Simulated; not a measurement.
The numbers below are computed, except where a source is named.
Species: Tl2+. Configuration: [Xe] 4f14 5d10 6s1 (the NIST ground configuration). Level of theory: scalar-relativistic Kohn-Sham, PBE, spin-unpolarised, spherical densities, finite nucleus; Fermi nuclear charge, rms radius 5.4759 fm (a radial shooting solver on a logarithmic mesh with Libxc functionals).

Normalised radial functions P(r) = r R(r), r in bohr:

| r | 4f | 6s |
|---|---|---|
| 0.0007216 | 0.0000 | 0.0257 |
| 0.0008333 | 0.0000 | 0.0285 |
| 0.0009701 | 0.0000 | 0.0318 |
| 0.00112 | 0.0000 | 0.0353 |
| 0.001304 | 0.0000 | 0.0392 |
| 0.001518 | 0.0000 | 0.0434 |
| 0.001754 | 0.0000 | 0.0476 |
| 0.002041 | 0.0000 | 0.0523 |
| 0.002358 | 0.0000 | 0.0569 |
| 0.002745 | 0.0000 | 0.0618 |
| 0.00317 | 0.0000 | 0.0664 |
| 0.00369 | 0.0000 | 0.0710 |
| 0.004296 | 0.0000 | 0.0752 |
| 0.004961 | 0.0000 | 0.0784 |
| 0.005776 | 0.0000 | 0.0807 |
| 0.00667 | 0.0000 | 0.0814 |
| 0.007765 | 0.0001 | 0.0801 |
| 0.00904 | 0.0001 | 0.0760 |
| 0.01044 | 0.0002 | 0.0692 |
| 0.01215 | 0.0003 | 0.0582 |
| 0.01404 | 0.0006 | 0.0437 |
| 0.01634 | 0.0010 | 0.0241 |
| 0.01902 | 0.0016 | 0.0002 |
| 0.02197 | 0.0027 | -0.0257 |
| 0.02558 | 0.0046 | -0.0549 |
| 0.02954 | 0.0076 | -0.0819 |
| 0.03439 | 0.0126 | -0.1063 |
| 0.03971 | 0.0201 | -0.1215 |
| 0.04623 | 0.0326 | -0.1245 |
| 0.05382 | 0.0520 | -0.1098 |
| 0.06216 | 0.0795 | -0.0772 |
| 0.07236 | 0.1221 | -0.0241 |
| 0.08357 | 0.1794 | 0.0384 |
| 0.09729 | 0.2626 | 0.1060 |
| 0.1133 | 0.3735 | 0.1587 |
| 0.1308 | 0.5065 | 0.1782 |
| 0.1523 | 0.6751 | 0.1531 |
| 0.1759 | 0.8555 | 0.0827 |
| 0.2047 | 1.0546 | -0.0284 |
| 0.2364 | 1.2336 | -0.1419 |
| 0.2752 | 1.3889 | -0.2310 |
| 0.3204 | 1.4855 | -0.2504 |
| 0.3701 | 1.5056 | -0.1858 |
| 0.4308 | 1.4453 | -0.0399 |
| 0.4975 | 1.3174 | 0.1350 |
| 0.5792 | 1.1260 | 0.3003 |
| 0.6743 | 0.9030 | 0.3866 |
| 0.7787 | 0.6885 | 0.3602 |
| 0.9066 | 0.4816 | 0.2143 |
| 1.047 | 0.3190 | -0.0078 |
| 1.219 | 0.1898 | -0.2774 |
| 1.419 | 0.1028 | -0.5234 |
| 1.639 | 0.0522 | -0.6907 |
| 1.908 | 0.0228 | -0.7722 |
| 2.203 | 0.0092 | -0.7569 |
| 2.565 | 0.0030 | -0.6611 |
| 2.962 | 0.0009 | -0.5245 |
| 3.448 | 0.0002 | -0.3673 |
| 4.015 | 0.0000 | -0.2268 |
| 4.636 | 0.0000 | -0.1258 |
| 5.397 | 0.0000 | -0.0576 |
| 6.233 | 0.0000 | -0.0232 |
| 7.257 | 0.0000 | -0.0073 |

4f: eigenvalue -131.93 eV, 0 radial nodes, <r> = 0.468 bohr, 90 % of the charge inside 0.745 bohr. 6s: eigenvalue -25.360 eV, 5 radial nodes at r = 0.0190, 0.0767, 0.197, 0.446, 1.04 bohr, <r> = 2.27 bohr, 90 % of the charge inside 3.29 bohr.

The calculation behind this took 0.16 s of wall time on one thread (processor not recorded).
